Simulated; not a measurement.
Values are calculated unless marked as measured or tabulated.
Species: Lr9+. Configuration: [Rn] 5f8.

Code: a radial shooting solver on a logarithmic mesh with Libxc functionals. Model: scalar-relativistic Kohn-Sham, BLYP, spin-polarised, spherical densities, finite nucleus; open shells are filled with parallel spins first (spin-orbit coupling, left out, can overturn this in heavy ions); Fermi nuclear charge, rms radius 5.95 fm (estimated from 0.836 A^(1/3) + 0.57 fm).

Energy parts (hartree):
total: -37471.1720
kinetic: 46588.0899
electron-nucleus: -96632.9943
Hartree: 13150.7368
exchange-correlation: -577.0044

Orbitals (lengths in bohr, moments of r in powers of bohr; r(max) is where P^2 peaks):
orbital  occ.  eigenvalue (hartree)    r(max)       <r^4>
1s down     1             -5656.414  0.006493   1.044e-07
1s up       1             -5656.414  0.006493   1.044e-07
2s up       1             -1111.597   0.04015  0.00001344
2s down     1             -1111.596   0.04015  0.00001344
2p up       3             -881.7777   0.03566  0.00001403
2p down     3             -881.7757   0.03566  0.00001403
3s up       1             -294.8880    0.1148   0.0004733
3s down     1             -294.8411    0.1147   0.0004732
3p up       3             -232.6652    0.1206   0.0006257
3p down     3             -232.6145    0.1206   0.0006256
3d up       5             -187.8850   0.09921   0.0004929
3d down     5             -187.8445   0.09920   0.0004928
4s up       1             -84.19250    0.2543    0.009051
4s down     1             -84.16286    0.2543    0.009051
4p up       3             -63.95742    0.2776     0.01348
4p down     3             -63.93293    0.2776     0.01347
4d up       5             -46.89229    0.2800     0.01647
4d down     5             -46.86441    0.2800     0.01644
4f up       7             -29.99366    0.2382     0.01611
4f down     7             -29.94904    0.2383     0.01605
5s up       1             -24.22192    0.5138      0.1403
5s down     1             -24.08653    0.5130      0.1393
5p up       3             -17.62308    0.5774      0.2375
5p down     3             -17.45612    0.5763      0.2363
5d up       5             -11.60147    0.6382      0.4155
5d down     5             -11.41947    0.6369      0.4166
6s up       1              -7.73989     1.027       2.304
6s down     1              -7.61078     1.031       2.371
5f up       7              -5.93488    0.7303       1.101
6p up       3              -5.83816     1.202       4.504
5f down     1              -5.76054    0.7298       1.151
6p down     3              -5.74843     1.210       4.671

The highest occupied level is 6p down at -156.42 eV. The electron density at the nucleus is 1.783e+07 e/bohr^3 (large components only). Summed over all electrons, <r^2> = 32.05 bohr^2, which gives a Langevin (diamagnetic) susceptibility term of -25.4 x 10^-6 cm^3/mol.

Time and hardware: the calculation behind this took 0.51 s on one thread (processor not recorded).
